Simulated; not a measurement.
Q: These are the eigenvalues of the occupied orbitals of an atom or ion with whole-number occupations (eV). Calculated with a radial shooting solver on a logarithmic mesh with Libxc functionals: Dirac Kohn-Sham, LB94 model potential, spin-unpolarised, spherical densities, finite nucleus; Fermi nuclear charge, rms radius of each element as measured or else 0.836 A^(1/3) + 0.57 fm.

| orbital | eigenvalue |
|---|---|
| 1s1/2 | -141813.8 |
| 2s1/2 | -29546.58 |
| 2p1/2 | -28717.41 |
| 2p3/2 | -23128.03 |
| 3s1/2 | -9679.959 |
| 3p1/2 | -9294.795 |
| 3p3/2 | -7959.990 |
| 3d3/2 | -7355.276 |
| 3d5/2 | -7095.768 |
| 4s1/2 | -4323.279 |
| 4p1/2 | -4148.244 |
| 4p3/2 | -3723.147 |
| 4d3/2 | -3451.415 |
| 4d5/2 | -3368.897 |

Which element is it, and in what charge state? The configuration may be excited. Open shells, if any, fill j = l - 1/2 first.

A: Z = 99, einsteinium, charge +54: Es54+ in [Kr] 4d9. The list shows which subshells hold electrons but not how many an open one holds; the 1s level, -5211.6 hartree, gives Z - s = 102.1 by -(Z - s)^2/2, which with screening and relativity narrows Z to a few neighbours, and the depths of the outer levels then fix element, charge and occupations together.

Time and hardware: the calculation behind this took 0.13 s (wall time) on one thread (processor not recorded).
